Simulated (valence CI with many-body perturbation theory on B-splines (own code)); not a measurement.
Values are calculated unless marked as measured or tabulated.
Md XXXIX: input, log and results

The program does CI of the valence electrons with many-body perturbation theory for a frozen closed Dirac-Fock core.

Command, and the settings that its task file holds:

```sh
python run_cv.py task.json out
```

```
atom Md  Z=101  mass_number=258  rms_radius_fm=5.8921
core [Kr] 4d10 4f14
valence 5s3
avg = 1
basis = S
breit = 1
cap = 10000
capref = 1200
cscale = 1
de = 0.0
dress = 0
eps = 2e-08
extrap = 1
h = 0.27
hh = 1
l2 = 3
lcore = 6
maxit = 60
n2 = 5
natural = 1
nlev = 21
nno = [3, 3, 3, 2, 1]
nroot = 26
nsp = [3, 3, 2, 1, 0]
pt2 = 1
qed = 1
rpa = 1
s1 = 1
s2 = 1
s3 = 1
screen = 1
tol = 2e-05
whole = 1
```

(1) What became of the run, and why?

Results:

(1) It gave no result: a shell was given more electrons than it holds. The program said: "a valence shell holds more than 4l+2 electrons".
